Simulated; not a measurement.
A nudged elastic band was laid between two geometries of AlClH4OSi (8 atoms, charge 0, multiplicity 1).

All numbers below come from RKS B3LYP-D4/def2-SVP.

```
movable images  : 7
climbing image  : yes
spring          : 5.0 eV/Å²
optimiser       : quadratic models (default)
start path      : IDPP
force threshold : 0.05 eV/Å
iteration limit : 33
end points      : relaxed
```

Initial state:

```xyz
8
Properties=species:S:1:pos:R:3
O -1.646 -0.840 0.849
Si -0.797 -0.211 -0.460
Al 1.503 0.382 0.190
Cl 2.948 0.684 -1.334
H -1.724 -0.278 1.629
H -1.496 0.976 -1.061
H -0.799 -1.287 -1.491
H 2.011 0.575 1.679
```

Final state:

```xyz
8
Properties=species:S:1:pos:R:3
O -1.443 -0.438 1.158
Si -0.730 -0.113 -0.330
Al 1.623 0.332 0.177
Cl 2.913 0.647 -1.480
H -2.387 -0.640 1.162
H -1.381 1.058 -1.010
H -0.888 -1.264 -1.281
H 2.293 0.417 1.605
```

Q: What changes between the two ends?

A: No bond is made or broken. The dihedral H5–O1–Si2–H6 goes from -66 to 59°.

Q: What energy profile does the band end with?

A: The forces met the threshold. The highest image is number 4 of 0 to 8, 0.020 eV above the first end and 0.051 eV above the last; the last end lies 0.031 eV below the first. A vibrational analysis at the climbing image gives one clearly imaginary mode, 248i cm⁻¹: a first-order saddle point.

```json
{"image": "0", "path coordinate (Å)": "0.00", "energy (eV)": "0.000", "dihedral H5–O1–Si2–H6 (°)": "-66"}
{"image": "1", "path coordinate (Å)": "0.17", "energy (eV)": "0.002", "dihedral H5–O1–Si2–H6 (°)": "-58"}
{"image": "2", "path coordinate (Å)": "0.33", "energy (eV)": "0.008", "dihedral H5–O1–Si2–H6 (°)": "-45"}
{"image": "3", "path coordinate (Å)": "0.50", "energy (eV)": "0.016", "dihedral H5–O1–Si2–H6 (°)": "-30"}
{"image": "4", "path coordinate (Å)": "0.66", "energy (eV)": "0.020", "dihedral H5–O1–Si2–H6 (°)": "-13"}
{"image": "5", "path coordinate (Å)": "0.86", "energy (eV)": "0.011", "dihedral H5–O1–Si2–H6 (°)": "9"}
{"image": "6", "path coordinate (Å)": "1.06", "energy (eV)": "-0.009", "dihedral H5–O1–Si2–H6 (°)": "29"}
{"image": "7", "path coordinate (Å)": "1.25", "energy (eV)": "-0.025", "dihedral H5–O1–Si2–H6 (°)": "46"}
{"image": "8", "path coordinate (Å)": "1.45", "energy (eV)": "-0.031", "dihedral H5–O1–Si2–H6 (°)": "59"}
```

Q: What is the geometry of the highest image?

A: 
```xyz
8
Properties=species:S:1:pos:R:3
O -1.512 -0.780 1.007
Si -0.751 -0.200 -0.376
Al 1.593 0.313 0.151
Cl 2.929 0.634 -1.469
H -2.162 -0.206 1.426
H -1.463 1.019 -0.890
H -0.852 -1.237 -1.448
H 2.218 0.457 1.598
```

Q: What are the harmonic wavenumbers there?

A: 248i, 19, 83, 175, 322, 392, 489, 528, 650, 679, 818, 856, 913, 939, 1935, 2145, 2190, 3891 cm⁻¹.

The band took 6 iterations and of the order of 6 core-minutes.

Run time: 7.6 min on 1 thread of AMD EPYC (Zen 3), with other jobs on the host, peak memory 0.19 GiB.
